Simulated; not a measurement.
Task: These are the eigenvalues of the occupied orbitals of an atom or ion with whole-number occupations (eV). Method: scalar-relativistic Kohn-Sham, r2SCAN, spin-polarised, spherical densities, finite nucleus; meta-GGA in the generalised Kohn-Sham scheme; Fermi nuclear charge, rms radius of each element as measured or else 0.836 A^(1/3) + 0.57 fm; computed with a radial shooting solver on a logarithmic mesh with Libxc functionals.

| orbital | eigenvalue |
|---|---|
| 1s down | -157817.2 |
| 1s up | -157817.2 |
| 2s up | -31060.72 |
| 2s down | -31060.69 |
| 2p up | -24472.73 |
| 2p down | -24472.71 |
| 3s down | -8163.571 |
| 3s up | -8163.567 |
| 3p down | -6378.792 |
| 3p up | -6378.789 |
| 3d up | -5115.388 |
| 3d down | -5115.380 |
| 4s up | -2240.223 |
| 4s down | -2240.212 |
| 4p up | -1659.200 |
| 4p down | -1659.192 |
| 4d up | -1175.284 |
| 4d down | -1175.272 |
| 4f up | -699.5130 |
| 4f down | -699.5024 |
| 5s up | -537.9914 |
| 5s down | -537.9544 |
| 5p up | -350.7243 |
| 5p down | -350.7010 |
| 5d up | -181.3596 |
| 5d down | -181.3473 |
| 6s up | -87.3368 |
| 6s down | -87.1481 |
| 6p up | -43.0232 |
| 6p down | -42.5026 |
| 5f up | -26.4619 |
| 5f down | -26.3486 |
| 7s up | -12.8649 |
| 7s down | -12.2590 |
| 6d up | -9.6704 |

Which element is it, and in what charge state? The configuration may be excited.

Result: Z = 104, rutherfordium, charge +1: Rf+ in [Rn] 5f14 6d(up 1, down 0) 7s2. The list shows which subshells hold electrons but not how many an open one holds; the 1s level, -5799.7 hartree, gives Z - s = 107.7 by -(Z - s)^2/2, which with screening and relativity narrows Z to a few neighbours, and the depths of the outer levels then fix element, charge and occupations together.

Run time: the run behind this took 0.38 s on one thread (processor not recorded).
